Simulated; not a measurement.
Minus the highest occupied eigenvalue as an estimate of the ionisation energy, Lu40+ to Lu59+. The LB94 potential has the -1/r tail that LDA and GGA lack but no energy functional. All-electron calculation, Dirac Kohn-Sham, LB94 model potential, spin-unpolarised, spherical densities, finite nucleus; open shells fill j = l - 1/2 first; Fermi nuclear charge, rms radius 5.37 fm. Program: a radial shooting solver on a logarithmic mesh with Libxc functionals.

Lu40+: configuration [Ar] 3d10 4s2 4p1; HOMO 4p1/2; -e(HOMO) (eV) 1943.5; <r> (bohr) 0.414; IE, NIST (eV) 1933; kind theory
Lu41+: configuration [Ar] 3d10 4s2; HOMO 4s1/2; -e(HOMO) (eV) 2088.2; <r> (bohr) 0.415; IE, NIST (eV) 2067; kind theory
Lu42+: configuration [Ar] 3d10 4s1; HOMO 4s1/2; -e(HOMO) (eV) 2145.9; <r> (bohr) 0.413; IE, NIST (eV) 2126; kind semi-emp.
Lu43+: configuration [Ar] 3d10; HOMO 3d5/2; -e(HOMO) (eV) 3571.7; <r> (bohr) 0.188; IE, NIST (eV) 3590; kind theory
Lu44+: configuration [Ar] 3d9; HOMO 3d5/2; -e(HOMO) (eV) 3692.9; <r> (bohr) 0.187; IE, NIST (eV) 3706; kind theory
Lu45+: configuration [Ar] 3d8; HOMO 3d5/2; -e(HOMO) (eV) 3815.6; <r> (bohr) 0.185; IE, NIST (eV) 3828; kind theory
Lu46+: configuration [Ar] 3d7; HOMO 3d5/2; -e(HOMO) (eV) 3939.9; <r> (bohr) 0.184; IE, NIST (eV) 3960; kind theory
Lu47+: configuration [Ar] 3d6; HOMO 3d5/2; -e(HOMO) (eV) 4065.6; <r> (bohr) 0.182; IE, NIST (eV) 4086; kind theory
Lu48+: configuration [Ar] 3d5; HOMO 3d5/2; -e(HOMO) (eV) 4192.9; <r> (bohr) 0.180; IE, NIST (eV) 4211; kind theory
Lu49+: configuration [Ar] 3d4; HOMO 3d3/2; -e(HOMO) (eV) 4384.8; <r> (bohr) 0.175; IE, NIST (eV) 4403; kind theory
Lu50+: configuration [Ar] 3d3; HOMO 3d3/2; -e(HOMO) (eV) 4517.5; <r> (bohr) 0.174; IE, NIST (eV) 4532; kind theory
Lu51+: configuration [Ar] 3d2; HOMO 3d3/2; -e(HOMO) (eV) 4651.6; <r> (bohr) 0.172; IE, NIST (eV) 4673; kind theory
Lu52+: configuration [Ar] 3d1; HOMO 3d3/2; -e(HOMO) (eV) 4787.1; <r> (bohr) 0.171; IE, NIST (eV) 4803; kind theory
Lu53+: configuration [Ar]; HOMO 3p3/2; -e(HOMO) (eV) 5163.9; <r> (bohr) 0.198; IE, NIST (eV) 5168; kind theory
Lu54+: configuration [Ne] 3s2 3p5; HOMO 3p3/2; -e(HOMO) (eV) 5282.8; <r> (bohr) 0.197; IE, NIST (eV) 5282; kind theory
Lu55+: configuration [Ne] 3s2 3p4; HOMO 3p3/2; -e(HOMO) (eV) 5402.7; <r> (bohr) 0.196; IE, NIST (eV) 5408; kind theory
Lu56+: configuration [Ne] 3s2 3p3; HOMO 3p3/2; -e(HOMO) (eV) 5523.3; <r> (bohr) 0.195; IE, NIST (eV) 5525; kind theory
Lu57+: configuration [Ne] 3s2 3p2; HOMO 3p1/2; -e(HOMO) (eV) 5950.5; <r> (bohr) 0.182; IE, NIST (eV) 5937; kind theory
Lu58+: configuration [Ne] 3s2 3p1; HOMO 3p1/2; -e(HOMO) (eV) 6079.8; <r> (bohr) 0.181; IE, NIST (eV) 6070; kind theory
Lu59+: configuration [Ne] 3s2; HOMO 3s1/2; -e(HOMO) (eV) 6352.3; <r> (bohr) 0.192; IE, NIST (eV) 6326; kind theory

Reference values: NIST Atomic Spectra Database (exp. = measured, semi-emp. = semi-empirical, theory = theoretical value adopted there). Spin polarisation and multiplet splitting are left out.

Beside tabulated values, note that spin-unpolarised runs miss the spin-polarisation part of the exchange energy of open shells.

Run times: 20 timed runs behind this needed 0.04 to 0.07 s of wall time each (median 0.06 s), on one thread (processor not recorded).
